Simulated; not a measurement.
Geometry optimisation, UKS PBE/def2-SVP.

The input (input.yaml):

```yaml
crystal:
  periodic: [false, false, false]
  atoms:
    - { symbol: Zr, position_ang: [-0.062785, -0.162955, -0.495228] }
    - { symbol: Cl, position_ang: [0.014844, -0.158099, 3.201688] }
    - { symbol: O, position_ang: [1.804054, -0.36072, -0.936616] }
    - { symbol: H, position_ang: [2.734057, -0.233422, -1.176965] }
    - { symbol: O, position_ang: [-1.229826, 1.363322, -0.63836] }
    - { symbol: H, position_ang: [-1.675001, 2.220658, -0.708852] }
    - { symbol: "N", position_ang: [-1.059522, -1.902785, -0.72412] }
    - { symbol: H, position_ang: [-2.082667, -1.998543, -0.728924] }
    - { symbol: H, position_ang: [-0.645346, -2.83312, -0.861202] }
    - { symbol: Cl, position_ang: [-0.10751, -0.014634, 5.291279] }
magnetization:
  spin_polarized: true
  initial_magnetization: 1
basis:
  gaussian: { orbitals: def2-SVP }
hamiltonian:
  xc: pbe
relax:
  f_tol: 0.03
  max_steps: 50
```

Run as:

```bash
$ dft run input.yaml --threads 4 --pin off --max-ram 5120MiB --backend cpu --events-out ev --progress --plain --runs-dir out
```

**Question.** Where does it end, and by what steps?

**Answer.** The run ended unconverged. After 49 steps the energy has fallen by 3.639 eV; Cl10 moved furthest, 3.46 Å. Parted: Cl2–Cl10 (2.10 → 3.51 Å). Joined: Zr1–Cl2 (3.70 → 2.40 Å), Zr1–Cl10 (5.79 → 2.51 Å).

```csv
step,energy less start (eV),largest force component (eV/Å),accepted
0,0.0000,2.453,yes
2,-1.0779,2.950,yes
4,-2.1388,0.730,yes
6,-2.1651,0.423,yes
8,-2.2025,0.409,yes
10,-2.2554,0.188,yes
12,-2.3122,0.171,yes
14,-2.3684,0.209,yes
16,-2.4394,0.169,yes
18,-2.5370,0.259,yes
20,-2.7194,0.423,yes
22,-2.9178,0.503,yes
24,-2.9685,0.662,yes
26,-2.9817,0.079,yes
28,-2.9905,0.216,yes
30,-3.0165,0.409,yes
32,-3.0636,0.741,yes
34,-3.2174,0.929,yes
36,-3.3809,1.235,yes
38,-3.4960,0.939,yes
40,-3.5388,0.158,yes
42,-3.5479,0.051,yes
44,-3.5604,1.014,yes
46,-3.6093,0.085,yes
48,-3.6211,0.394,yes
49,-3.6394,0.094,yes
```

```xyz
10
Properties=species:S:1:pos:R:3
Zr 0.110 -0.012 0.640
Cl 1.202 1.210 2.400
O 1.613 -0.672 -0.358
H 2.349 -0.768 -0.977
O -0.890 1.365 -0.237
H -1.208 2.176 -0.658
N -1.214 -1.650 -0.274
H -0.952 -2.649 -0.313
H -2.247 -1.612 -0.309
Cl -1.073 -1.468 2.309
```

The run took 2.7 min on 4 threads of Arm Neoverse V1, with other jobs on the host, peak memory 0.25 GiB.
